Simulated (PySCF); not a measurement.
# Identify the compound

An unknown has the formula C9H3N3. Its calculated NMR data are:

$^{1}$H NMR (400 MHz, computed): δ 8.15 (d, 2H), 7.95 (t, 1H).

$^{13}$C{$^{1}$H} NMR (computed): δ 143.2 (2C), 137.7, 126.7, 124.0 (2C), 120.3 (2C), 118.7.

Level of theory: geometry: GFN2-xTB, shielding tensors at PBE0/pcSseg-1 (GIAO), in PySCF 2.14 (gas phase, one computed conformer, non-relativistic, fast rotation and ring inversion assumed for equivalent nuclei).

Referencing at the same level of theory: TMS for $^{1}$H (σref 31.72) and $^{13}$C (σref 186.93).

Q: What is the structure?

A: 
Rings plus π bonds: 10 (1 ring in the answer). 6 carbon signals for 9 carbons: some carbons are equivalent by symmetry or fast rotation. Carbon types of the structure: 6 × C, 3 × CH, which accounts for all hydrogens. δC 143.2, 137.7: aromatic CH. δC 126.7, 124.0: substituted aromatic carbon. δC 120.3, 118.7: nitrile carbon; this is the usual window of a C≡N carbon, which has no attached hydrogen. δH 8.15, 7.95: hydrogen on an aromatic CH; it sits in the deshielding region of the aromatic ring current.

The compound is `N#Cc1cccc(C#N)c1C#N`.

This is the structure that produced the data.

Shifts are as computed. Against solution values, carbons near 30 ppm lie about +3 ppm off and those near 130 ppm about +5 ppm. Of 1211 compounds with measured shifts, 218 miss one by over three times the rms of a fit or turn the order of signals round; such compounds aren't used in these exercises. Multiplicities follow the n + 1 count of equivalent neighbours, as no J values were calculated; m marks all less simple cases, F and P coupling included.

The PBE0/pcSseg-1 NMR shielding run behind this (15 atoms in its input) took 44 s (wall time) on one thread (processor not recorded).
